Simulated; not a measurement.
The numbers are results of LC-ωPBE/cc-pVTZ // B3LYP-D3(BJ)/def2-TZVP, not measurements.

Input:
```yaml
crystal:
  periodic: [false, false, false]
  atoms:
    - { symbol: Si, position_ang: [-1.472711, 0.634236, -0.211383] }
    - { symbol: C, position_ang: [-0.297698, -0.827206, -0.012939] }
    - { symbol: Si, position_ang: [1.536237, -0.455452, 0.220086] }
    - { symbol: H, position_ang: [-1.142219, 1.4175, -1.430166] }
    - { symbol: H, position_ang: [-1.433832, 1.512473, 0.986723] }
    - { symbol: H, position_ang: [-0.633861, -1.416797, 0.846132] }
    - { symbol: H, position_ang: [-0.403967, -1.468061, -0.894107] }
    - { symbol: H, position_ang: [2.085648, 0.263078, -0.958928] }
    - { symbol: H, position_ang: [1.7624, 0.340229, 1.454578] }
basis:
  gaussian: { orbitals: cc-pVTZ }
hamiltonian:
  xc: lc_wpbe
magnetization:
  spin_polarized: true
  initial_magnetization: 2
```

Output:

```
WARN dft: RAYON_NUM_THREADS=2 ignored (pool sized by the plan → 2); use --threads N
Functional definition: LC-wPBE
1074 factors; their error is unknown
386 factors; integrals over basis functions are off by at most 3.0e-5 eV
mean field evaluation 1: about -16879.8603 eV, gradient 2.3e1 eV
mean field evaluation 2: about -16881.1378 eV, gradient 1.7e1 eV
mean field evaluation 4: about -16882.6300 eV, gradient 4.2e-1 eV
mean field evaluation 8: about -16882.5873 eV, gradient 1.6e-1 eV
mean field evaluation 16: about -16882.5874 eV, gradient 7.3e-5 eV
mean field -16882.58744046 eV, -620.4236450082 hartree, gradient 7.3e-5 eV, S^2 2.005745; 0 other end points of the search recorded, 0 dependent functions left out
reference -16882.58744047 eV, -620.4236450085 hartree; 21, 19 occupied and 161, 163 virtual orbitals, 1074 factors
Total energy: -16882.58744047 eV, -620.4236450085 hartree
```
